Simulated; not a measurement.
The input (input.yaml):

```yaml
accuracy: low
crystal:
  lattice:
    - [7.50311, 0.0, 0.0]
    - [0.0, 7.50311, 0.0]
    - [0.0, 0.0, 7.50311]
  atoms:
    - { symbol: C, position: [0.8929262, 0.9155037, 0.3736109] }
    - { symbol: O, position: [0.7584402, 0.9612747, 0.4406599] }
    - { symbol: O, position: [1.0274122, 0.8697327, 0.3065618] }
    - { symbol: C, position: [0.531002, 0.5679992, 0.8587865] }
    - { symbol: O, position: [0.6747548, 0.514442, 0.8926066] }
    - { symbol: O, position: [0.3872492, 0.6215565, 0.8249665] }
    - { symbol: C, position: [0.281635, 0.4158451, 0.2106686] }
    - { symbol: O, position: [0.2692887, 0.4051683, 0.3669075] }
    - { symbol: O, position: [0.2939813, 0.4265219, 0.0544296] }
    - { symbol: C, position: [0.5084397, 0.9776248, 0.0937454] }
    - { symbol: O, position: [0.4723434, 0.9764484, 0.2466268] }
    - { symbol: O, position: [0.544536, 0.9788012, -0.0591359] }
    - { symbol: C, position: [0.0693064, 0.8424828, 0.8518589] }
    - { symbol: O, position: [-0.0167174, 0.7327739, 0.9242529] }
    - { symbol: O, position: [0.1553302, 0.9521917, 0.7794649] }
    - { symbol: C, position: [0.7270793, 0.3131265, 0.4897565] }
    - { symbol: O, position: [0.7413471, 0.3016624, 0.6457759] }
    - { symbol: O, position: [0.7128115, 0.3245906, 0.3337371] }
    - { symbol: C, position: [0.5575702, 0.6374292, 0.3692563] }
    - { symbol: O, position: [0.5121955, 0.6352519, 0.519634] }
    - { symbol: O, position: [0.6029449, 0.6396065, 0.2188787] }
    - { symbol: C, position: [0.9957258, 0.4304568, 0.4607087] }
    - { symbol: O, position: [1.0751047, 0.3192868, 0.5382798] }
    - { symbol: O, position: [0.916347, 0.5416268, 0.3831377] }
basis:
  ecutwfc: 420.0
kpoints:
  mp_grid: { grid: [1, 1, 1] }
hamiltonian:
  xc: pbe
  dispersion: d3bj
scf:
  occupations: { method: fermi_dirac, width: 0.02 }
  lower_state_search: "off"
relax:
  f_tol: 0.3
  max_steps: 15
  adjacent_minimum: "off"
```

Command:

```bash
$ dft run input.yaml --threads 1 --pin off --max-ram 3072MiB --backend cpu --events-out ev --progress --plain --runs-dir out
```

Hardware: 1 thread of Arm Neoverse V2, on a shared host.

Task: Roughly how long does this run take, and how much memory?

Result: 39 s, with a peak of 0.43 GiB, for 15 ionic steps.
